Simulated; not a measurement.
A set of 12 reactions (carbene extrusion), with CCSD(T)/CBS values in kJ/mol:

```json
{"reaction": "`FCC(F)(F)C(F)(F)F` → `FC(F)C(F)(F)F` + `[CH]F`", "ΔE": "372.1"}
{"reaction": "`FC[S][AlH2]` → `[CH]F` + `[AlH2][SH]`", "ΔE": "358.3"}
{"reaction": "`C/C=C\\C(C)C` → `C/C=C\\CC` + `[CH2]` (triplet)", "ΔE": "441.6"}
{"reaction": "`[CH3][Al]1[NH][SiH]1C` → `[CH2]` (triplet) + `C[SiH]1[NH][AlH]1`", "ΔE": "482.5"}
{"reaction": "`[CH3][Ge]([CH3])([CH3])[CH3]` → `[CH3][GeH]([CH3])[CH3]` + `[CH2]` (triplet)", "ΔE": "469.2"}
{"reaction": "`C[Si]N` → `[CH2]` (triplet) + `N[SiH]`", "ΔE": "477.6"}
{"reaction": "`C/N=C(\\C)BO` → `[CH2]` (triplet) + `CC(=N)BO`", "ΔE": "412.2"}
{"reaction": "`CSC` → `[CH2]` (triplet) + CH₃SH", "ΔE": "432.9"}
{"reaction": "`C[Se]C(C)=O` → `[CH2]` (triplet) + `CC(=O)[SeH]`", "ΔE": "434.7"}
{"reaction": "`OC(F)F` → `[CH]F` + `OF`", "ΔE": "757.8"}
{"reaction": "`C/C=C(/C)CC` → `C=C(C)CC` + `[CH2]` (triplet)", "ΔE": "438.7"}
{"reaction": "`CBS[SiH3]` → `BS[SiH3]` + `[CH2]` (triplet)", "ΔE": "485.1"}
```

Isolated molecules relaxed with PBE0-D4/def2-TZVP; ΔE leaves out vibrations. CBS: MP2 limit from def2 TZ/QZ plus the TZ coupled-cluster correction, frozen cores. This one scheme is used for every species. Double bonds are as drawn, so ΔE can hold a change between cis and trans. Functionals use def2-TZVPP. B3LYP here is the variant with VWN-RPA as its local correlation; programs differ in this. Triplets are unrestricted, without spin–orbit coupling. For Ge, Se outer-core shells are correlated without core-valence functions, which leaves a few kJ/mol of doubt a bond. Scalar relativity is left out up to krypton. One conformer a species, not always the lowest. Close contacts that the SMILES don't draw, and that count in the energies: Al···F 2.00 Å in `FC[S][AlH2]`.

Question: Give the mean, mean absolute and largest difference (level minus CCSD(T)/CBS, kJ/mol) for: PBE-D4, r2SCAN-D4, PBE0-D4, B3LYP-D4, PBE, r2SCAN, PBE0, HF/def2-TZVPP, SCS-MP2/def2-TZVPP, CCSD/def2-TZVPP, CCSD(T)/def2-TZVPP, MP2/def2-QZVPP, MP2/CBS(def2), CCSD/CBS(def2). (Estimate.)

Answer: Computed: 
```tsv
level	mean	mean absolute	largest
PBE-D4	7.0	7.9	13.1
r2SCAN-D4	-10.5	21.5	-25.1
PBE0-D4	3.7	7.1	23.1
B3LYP-D4	-7.5	7.5	-11.0
PBE	0.3	3.8	-9.4
r2SCAN	-12.3	22.5	-27.6
PBE0	-2.0	10.1	20.2
HF/def2-TZVPP	-123.3	123.3	-154.7
SCS-MP2/def2-TZVPP	2.4	2.7	10.1
CCSD/def2-TZVPP	-19.9	19.9	-26.0
CCSD(T)/def2-TZVPP	-10.5	10.5	-14.1
MP2/def2-QZVPP	15.3	15.3	42.5
MP2/CBS(def2)	19.7	19.7	44.9
CCSD/CBS(def2)	-9.4	10.1	-12.7
```

The largest T1 diagnostic in the set is 0.018, for `[CH]F` (customary mark 0.02).

CCSD(T)/CBS is a level of theory with its own doubt, and the functionals carry their triple-zeta basis error, so these figures describe this set and don't rank the functionals.

Wall times of runs on species here (3 to 18 atoms): PBE-D4/def2-TZVPP single point (26 runs), 0.35 to 16 s each on 2 to 4 threads, plus one NVIDIA H100 GPU for 4 of the runs; r2SCAN-D4/def2-TZVPP single point (26 runs), 0.65 to 18 s each on 2 to 4 threads, plus one NVIDIA H100 GPU for 4 of the runs; MP2/def2-QZVPP single point (20 runs), 7 to 54 s each on 2 to 4 threads, plus one NVIDIA H100 GPU for 4 of the runs; PBE0-D4/def2-TZVP vibrational analysis (20 runs), 1.9 s to 4.2 min each on 2 to 4 threads, plus one NVIDIA H100 GPU for one of the runs. They ran on various AMD EPYC, Arm Neoverse and Intel Xeon processors (where recorded). Some hosts and some GPUs were shared with other jobs. The program was a development build.
